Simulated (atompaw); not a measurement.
## Scattering properties, PAW (atompaw) potential for silicon (Si)

```json
{
  "Element": "silicon",
  "Generator": "atompaw 4.2.0.5",
  "Type": "PAW",
  "Functional": "PBE",
  "Relativity": "scalar-relativistic",
  "Frozen core": "[Ne]",
  "Valence charge": "4",
  "Reference configuration": "3s1 3p3",
  "Partial waves": "3s (bound): rc 1.65 bohr; 3s channel at 3.9 Ry: rc 2.55 bohr; 3p (bound): rc 2.55 bohr; 3p channel at 0.05 Ry: rc 2.55 bohr; 3d channel at 0.05 Ry: rc 2.40 bohr; 3d channel at 2.15 Ry: rc 2.40 bohr",
  "Local potential": "vpsmatchnc scheme with l = 3 at -0.5 Ry, radius 2.30 bohr",
  "Core correction": "smooth core density matched at 1.90 bohr",
  "Augmentation charge": "besselshape compensation charge, radius 1.85 bohr; PAW radius 2.55 bohr; waves and projectors: custom rrkj vanderbiltortho"
}
```

The phase is arctan(r·u′/u) with u = r·R(r), unwrapped; energies in Ry, scanned from -3 to 5 Ry. A pole is an energy at which the radial function vanishes at the test radius. The pseudo phase is shifted by a multiple of π to meet the all-electron one at the reference energy, and phase errors are pseudo minus all-electron; the curves can meet again beyond the range given. Levels narrower than the energy grid can be missing from the lists of poles.

Q: For each channel, where are the poles, and over which energies does the pseudopotential scatter like the atom?

A:

```tsv
channel	radius (bohr)	reference energy (Ry)	poles, all-electron	poles, pseudo	unbroken range about the reference energy with phases within 0.05 rad	phase error 1 Ry above the reference energy (rad)
s	2.56	-0.85	0.12	0.10, 3.17	below 2.0	-0.006
p	2.56	-0.34	0.99	0.99	below 3.0	-0.000
d	2.56	0.05	1.99	1.99	below 4.0	+0.001
```

Phases in the d channel:

```csv
E (Ry),all-electron,pseudo
-3.00,1.347,1.348
-2.76,1.338,1.339
-2.52,1.328,1.328
-2.28,1.316,1.316
-2.04,1.302,1.302
-1.80,1.285,1.286
-1.56,1.266,1.266
-1.32,1.242,1.242
-1.08,1.211,1.212
-0.84,1.172,1.172
-0.60,1.118,1.118
-0.36,1.039,1.039
-0.12,0.916,0.916
0.12,0.698,0.698
0.36,0.279,0.280
0.60,-0.378,-0.377
0.84,-0.912,-0.912
1.08,-1.199,-1.198
1.32,-1.357,-1.357
1.56,-1.456,-1.456
1.80,-1.526,-1.526
2.04,-1.581,-1.581
2.28,-1.629,-1.629
2.52,-1.673,-1.673
2.76,-1.717,-1.717
3.00,-1.767,-1.767
3.24,-1.827,-1.827
3.48,-1.907,-1.909
3.72,-2.026,-2.035
3.96,-2.229,-2.271
4.20,-2.622,-2.804
4.44,-3.291,-3.675
4.68,-3.874,-4.204
4.92,-4.181,-4.446
```

The atompaw run behind this needed 1.3 s (wall time) on one thread (processor not recorded).
